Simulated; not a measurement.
A set of 12 reactions (substitution), with CCSD(T)/CBS values in kJ/mol:

```csv
reaction,ΔE
`C[N](C)[SnH2][OH]` + `OC([SiH3])S` → `CSC(O)[SiH3]` + `C[NH][SnH2][OH]`,-30.0
`[SiH3]CC=[Se]` + `O[SiH2]S` → `O[SiH2]SC[SiH3]` + `C=[Se]`,50.1
`C/C=N/CF` + `[SiH3]CS` → `FCSC[SiH3]` + `CC=N`,-1.8
`NC(F)S` + H₂Te → `FC(S)[TeH]` + NH₃,-2.4
`C[N](C)[SnH2][OH]` + `C[NH][Hf]([Cl])([O]C)[N](C)C` → `C[O][Hf]([Cl])([N](C)C)[N](C)C` + `C[NH][SnH2][OH]`,-6.3
`CCB(C)O` + NH₃ → `CB(O)CN` + CH₄,38.1
`C[O][Zn][O][SiH3]` + `OCS[SiH3]` → `COCS[SiH3]` + `[OH][Zn][O][SiH3]`,-35.2
`[CH3][AlH][O][SiH2]O` + `O[CH2][GaH2]` → `CO[CH2][GaH2]` + `O[SiH2][O][AlH2]`,83.3
`CC1OC[Se]1` + `[CH2]1[NH][SnH2]1` → `C[N]1[CH2][SnH2]1` + `C1OC[Se]1`,43.6
`CCC(CC)C(C)C` + `[OH][Ge][F]` → `CC(C)[O][Ge][F]` + `CCCCC`,31.4
`CC(C)BN` + `CC(C)(C)O` → `CC(C)OC(C)(C)C` + `BN`,58.9
`C=CC(=O)O` + `CCCCO` → `C=CC(=O)OCCCC` + H₂O,-18.8
```

Calculated with an electronic-structure code (gas phase, PBE0-D4/def2-TZVP geometries, no zero-point term in ΔE). CCSD(T)/CBS adds triple-zeta CCSD(T) − MP2 to the extrapolated MP2 energy (def2 sets, frozen cores). This one scheme is used for every species. DFT in def2-TZVPP. B3LYP here is the variant with VWN-RPA as its local correlation; programs differ in this. Elements past krypton have def2 core potentials. For Ga, Ge, Hf, Se, Sn, Te outer-core shells are correlated without core-valence functions, which leaves a few kJ/mol of doubt a bond. Scalar relativity is left out up to krypton. Each species was taken in one conformer, which may not be the lowest.

Give the mean, mean absolute and largest difference (level minus CCSD(T)/CBS, kJ/mol) for: PBE-D4, r2SCAN-D4, B3LYP-D4, ωB97X-V, r2SCAN, PBE0, B3LYP, MP2/def2-TZVPP, SCS-MP2/def2-TZVPP, CCSD/def2-TZVPP, HF/def2-QZVPP, SCS-MP2/def2-QZVPP, HF/CBS(def2), MP2/CBS(def2). (Estimate.)

Computed: 
| level | mean | mean absolute | largest |
| --- | --- | --- | --- |
| PBE-D4 | 0.2 | 3.9 | -10.2 |
| r2SCAN-D4 | 1.4 | 4.4 | 12.0 |
| B3LYP-D4 | -1.7 | 5.3 | -16.1 |
| ωB97X-V | -0.3 | 5.0 | 15.5 |
| r2SCAN | 1.9 | 5.3 | -13.4 |
| PBE0 | 3.2 | 6.6 | 15.6 |
| B3LYP | 0.9 | 8.9 | -27.2 |
| MP2/def2-TZVPP | 0.8 | 2.6 | 7.6 |
| SCS-MP2/def2-TZVPP | -0.4 | 2.9 | -6.2 |
| CCSD/def2-TZVPP | 1.1 | 4.0 | 13.0 |
| HF/def2-QZVPP | 1.4 | 13.1 | -31.8 |
| SCS-MP2/def2-QZVPP | -0.5 | 1.6 | -3.5 |
| HF/CBS(def2) | 1.4 | 13.1 | -31.8 |
| MP2/CBS(def2) | 0.6 | 4.0 | 8.6 |

The largest T1 diagnostic in the set is 0.016, for `[OH][Zn][O][SiH3]` (customary mark 0.02).

CCSD(T)/CBS is a level of theory with its own doubt, and the functionals carry their triple-zeta basis error, so these figures describe this set and don't rank the functionals.

Wall times of runs on species here (3 to 26 atoms): PBE-D4/def2-TZVPP single point (45 runs), 0.25 to 23 s each on 2 to 6 threads, plus one NVIDIA H100 GPU for 9 of the runs; B3LYP-D4/def2-TZVPP single point (45 runs), 0.25 to 19 s each on 2 to 6 threads, plus one NVIDIA H100 GPU for 9 of the runs; MP2/def2-QZVPP single point (37 runs), 3.3 to 57 s each on 2 to 6 threads, plus one NVIDIA H100 GPU for 8 of the runs; PBE0-D4/def2-TZVP vibrational analysis (29 runs), 0.8 s to 3.7 min each on 2 to 4 threads, plus one NVIDIA H100 GPU for one of the runs. They ran on various AMD EPYC, Arm Neoverse and Intel Xeon processors (where recorded). Some hosts and some GPUs were shared with other jobs. The program was a development build.
